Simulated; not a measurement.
Basis sets compared for [NiMe4]2- (C4H12Ni²⁻). Charge -2, multiplicity 1. Geometry PBE-D4/def2-SVPD. The program on 4 threads of Intel Xeon 6975P-C on a shared host; times are rough, and most runs start from earlier orbitals.

```tsv
atom	x (Å)	y (Å)	z (Å)
Ni1	-0.0001	0.0001	-0.0002
C2	1.7987	-0.8350	0.2846
H3	2.4075	-1.0109	-0.6426
H4	1.6790	-1.8287	0.7960
H5	2.4186	-0.2003	0.9741
C6	-0.3082	0.0104	1.9794
H7	-0.4489	1.0672	2.3356
H8	0.5081	-0.4432	2.6031
H9	-1.2590	-0.5336	2.2295
C10	-1.7981	0.8369	-0.2842
H11	-2.4407	0.1529	-0.9028
H12	-1.6973	1.7889	-0.8723
H13	-2.3758	1.0811	0.6473
C14	0.3076	-0.0122	-1.9799
H15	1.2126	0.6070	-2.2269
H16	-0.5394	0.3740	-2.6079
H17	0.5352	-1.0545	-2.3328
```

A multiply charged anion in the gas phase is held together partly by the finite basis. At PBE-D4/def2-SVPD, PBE-D4/def2-TZVPD, PBE0-D4/def2-SVPD, PBE0-D4/def2-TZVPD the highest occupied level of the charge -2 singlet lies above zero (up to 5.72 eV). The electron is either unbound and held by the finite basis, or the level is raised by self-interaction error.

```
            level  functions  energy (Eh)  HOMO (eV)  LUMO (eV)  wall time
 PBE-D4/def2-SVPD        210   -1667.0786       5.72       7.29      1.9 s
PBE0-D4/def2-SVPD        210   -1667.0674       4.42       7.97      3.2 s
```

Q: Estimate the rows for PBE-D4/def2-TZVPD (with forces), PBE0-D4/def2-TZVPD (with forces).

A: 
```csv
level,functions,energy (Eh),HOMO (eV),LUMO (eV),wall time
PBE-D4/def2-TZVPD (with forces),304,-1667.4534,5.55,6.44,3.9 s
PBE0-D4/def2-TZVPD (with forces),304,-1667.4341,4.26,7.02,8 s
```
